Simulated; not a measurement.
Reaction (formal exchange of groups at a C–B bond): `CBC([SiH3])Cl` + `OB1CC1` → `CC1CB1O` + `BC([SiH3])Cl`

Program: an electronic-structure code. Geometries: PBE0-D4/def2-TZVP. ΔE: electronic, gas phase. CCSD(T)/CBS is the MP2 limit (def2-TZVPP, def2-QZVPP) plus CCSD(T) − MP2 in def2-TZVPP, frozen cores. DFT in def2-TZVPP. B3LYP here is the variant with VWN-RPA as its local correlation; programs differ in this. One conformer a species, not always the lowest.

`CBC([SiH3])Cl`:

Z-matrix (Å, degrees):
```
C
B 1 1.558
H 1 1.092 2 115.8
H 1 1.098 2 107.8 3 -121.2
H 1 1.096 2 110.9 3 124.7
C 2 1.545 1 120.9 3 1.5
H 2 1.198 1 119.9 3 -175.7
Cl 6 1.794 2 116.1 1 163.5
Si 6 1.904 2 107.9 1 -78.0
H 6 1.094 2 113.0 1 38.4
H 9 1.487 6 109.5 2 61.2
H 9 1.483 6 109.4 2 -58.7
H 9 1.482 6 108.4 2 -178.9
```

`OB1CC1`:

```xyz
9

O    -0.492    0.486   -1.908
B    -0.157    0.123   -0.662
C     0.017    0.456    0.813
C     0.332   -0.981    0.253
H    -0.770    1.405   -1.968
H     0.868    1.034    1.163
H    -0.840    0.537    1.477
H     1.376   -1.282    0.259
H    -0.333   -1.778    0.573
```

`CC1CB1O`:

```xyz
12

C     0.178    0.202   -1.588
C     0.594    0.220   -0.137
C    -0.444    0.724    0.937
B     0.033   -0.723    0.912
O    -0.022   -1.974    1.392
H     0.846   -0.426   -2.182
H    -0.832   -0.201   -1.706
H     0.183    1.207   -2.021
H     1.595    0.615    0.029
H    -0.080    1.441    1.667
H    -1.431    0.979    0.557
H    -0.620   -2.062    2.140
```

`BC([SiH3])Cl`:

Cartesian coordinates in Å:
```
B 0.624 -1.086 -0.889
C 0.786 0.099 0.063
Si -0.984 0.567 0.621
Cl 1.506 1.594 -0.611
H 0.680 -0.954 -2.073
H 0.349 -2.147 -0.407
H 1.309 -0.143 0.994
H -0.871 1.755 1.498
H -1.585 -0.567 1.370
H -1.813 0.882 -0.567
```

```json
{"level": "PBE-D4", "ΔE (kJ/mol)": "56.3", "difference from CCSD(T)/CBS": "3.0"}
{"level": "r2SCAN-D4", "ΔE (kJ/mol)": "58.5", "difference from CCSD(T)/CBS": "5.2"}
{"level": "PBE0-D4", "ΔE (kJ/mol)": "56.2", "difference from CCSD(T)/CBS": "2.9"}
{"level": "B3LYP-D4", "ΔE (kJ/mol)": "55.1", "difference from CCSD(T)/CBS": "1.8"}
{"level": "ωB97X-V", "ΔE (kJ/mol)": "53.5", "difference from CCSD(T)/CBS": "0.2"}
{"level": "ωB97M-V", "ΔE (kJ/mol)": "56.0", "difference from CCSD(T)/CBS": "2.7"}
{"level": "B2PLYP", "ΔE (kJ/mol)": "53.7", "difference from CCSD(T)/CBS": "0.4"}
{"level": "PBE0", "ΔE (kJ/mol)": "55.6", "difference from CCSD(T)/CBS": "2.3"}
{"level": "B3LYP", "ΔE (kJ/mol)": "54.4", "difference from CCSD(T)/CBS": "1.1"}
{"level": "HF/def2-TZVPP", "ΔE (kJ/mol)": "49.7", "difference from CCSD(T)/CBS": "-3.6"}
{"level": "CCSD(T)/def2-TZVPP", "ΔE (kJ/mol)": "52.4", "difference from CCSD(T)/CBS": "-0.9"}
{"level": "MP2/def2-QZVPP", "ΔE (kJ/mol)": "53.2", "difference from CCSD(T)/CBS": "-0.1"}
{"level": "SCS-MP2/def2-QZVPP", "ΔE (kJ/mol)": "50.4", "difference from CCSD(T)/CBS": "-2.9"}
{"level": "HF/CBS(def2)", "ΔE (kJ/mol)": "49.5", "difference from CCSD(T)/CBS": "-3.8"}
{"level": "MP2/CBS(def2)", "ΔE (kJ/mol)": "53.6", "difference from CCSD(T)/CBS": "0.3"}
{"level": "CCSD/CBS(def2)", "ΔE (kJ/mol)": "53.3", "difference from CCSD(T)/CBS": "0.0"}
{"level": "CCSD(T)/CBS", "ΔE (kJ/mol)": "53.3", "difference from CCSD(T)/CBS": "0"}
```

Largest T1 diagnostic among the species: 0.012.

CCSD(T)/CBS has its own doubt, a few kJ/mol and more with outer-core shells, so smaller differences from it don't rank the levels.

Wall-clock times of runs on species here (9 to 13 atoms): PBE-D4/def2-TZVPP single point (4 runs), 0.9 to 5 s each; B3LYP-D4/def2-TZVPP single point (4 runs), 1.3 to 13 s each; B97M-V/def2-TZVPP single point (3 runs), 2.7 to 19 s each; wB97M-V/def2-TZVPP single point (4 runs), 3.4 to 25 s each; PBE0-D4/def2-TZVP relaxation (4 runs), 7 to 69 s each; PBE0-D4/def2-TZVP vibrational analysis (3 runs), 37 s to 4.4 min each. They ran on 2 to 4 threads of various AMD EPYC, Arm Neoverse and Intel Xeon processors (where recorded). Some hosts were shared, so the times are rough. The program was a development build.
